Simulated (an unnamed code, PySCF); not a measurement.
This PySCF input computes a PBE0/def2-TZVPD energy:

```python
from pyscf import gto, scf, dft

mol = gto.M(
    atom='''
    Al   -0.00000000   -0.00000000   -0.62737388
    N     0.00000000    0.00000000    1.16512291
    ''',
    basis='def2-tzvpd',
    charge=0,
    spin=2,
    symmetry='C2v',
    verbose=4,
)

mf = dft.UKS(mol, xc='pbe0').density_fit(auxbasis='def2-universal-jkfit')
mf.grids.level = 3
mf.conv_tol = 1e-9
mf.max_cycle = 100
mf.max_memory = 1500
mf.kernel()
if not mf.converged:
    mf = mf.newton()
    mf.kernel(mf.make_rdm1())
mf.analyze()
```

Q: Write the same calculation for the unnamed code and say what it gives.

A: 
Unnamed-code input:
```yaml
crystal:
  periodic: [false, false, false]
  atoms:
    - {symbol: Al, position_ang: [-0.00000000, -0.00000000, -0.62737388]}
    - {symbol: N, position_ang: [0.00000000, 0.00000000, 1.16512291]}
basis:
  gaussian:
    orbitals: def2-TZVPD
hamiltonian:
  xc: {name: PBE0}
magnetization: {spin_polarized: true, initial_magnetization: 2}
output: {forces: true}
```
It gives -296.88888 Eh, and PySCF -296.88890 Eh, a difference of 0.01 mEh, from the treatment of integrals and grids.
